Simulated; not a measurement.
The same path of CH5FGe + H2 (10 atoms, charge 0, multiplicity 1) was run twice with different band settings. Lost on the way: Ge1–F2, H9–H10. Made: Ge1–H9, F2–H10.

Theory: RKS B3LYP-D4/def2-SVP.

Relaxed end points:

```xyz
10
Properties=species:S:1:pos:R:3
Ge -0.018 0.277 -0.613
F 0.027 -0.277 1.060
H 1.448 0.554 -1.004
C -1.128 1.880 -0.636
H -2.142 1.643 -0.283
H -0.693 2.651 0.016
H -1.194 2.277 -1.661
H -0.622 -0.886 -1.425
H 1.445 -2.616 2.500
H 1.081 -2.029 2.175
```

```xyz
10
Properties=species:S:1:pos:R:3
Ge 0.547 0.014 -0.634
F -1.194 -1.029 1.846
H 1.738 0.503 -1.485
C -0.723 1.453 -0.234
H -1.450 1.075 0.497
H -0.199 2.321 0.192
H -1.251 1.767 -1.146
H -0.137 -1.171 -1.340
H 1.147 -0.520 0.702
H -0.274 -0.937 1.732
```

Common settings: movable images 9; climbing image yes; spring 5.0 eV/Å²; start path through a guess of the saddle point; force threshold 0.05 eV/Å; iteration limit 60; end points relaxed.

| run | optimiser |
| --- | --- |
| 1 | quadratic models (default) |
| 2 | lbfgs |

Problem. What does each run give, and how far can it be trusted?

Solution. Run 1: converged after 21 iterations, highest image 2.004 eV above the first end. A vibrational analysis at the climbing image gives one clearly imaginary mode, 1120i cm⁻¹: a first-order saddle point.
Run 2: converged after 54 iterations, highest image 2.016 eV above the first end. The order of the stationary point at the top wasn't checked.
The orbitals stay closed-shell, which can raise the energy where a bond breaks towards radicals; this wasn't checked here.

Wall times: B3LYP-D4/def2-SVP relaxation (2 runs, 10 atoms), 41 to 71 s each; B3LYP-D4/def2-SVP vibrational analysis, 2.5 min; B3LYP-D4/def2-SVP path search (2 runs, 10 atoms), 10 to 25 min each. They ran on 2 threads of Arm Neoverse N1. The times give a sense of scale, and aren't a controlled comparison. The hosts were shared, so the times are rough. The program was a development build.
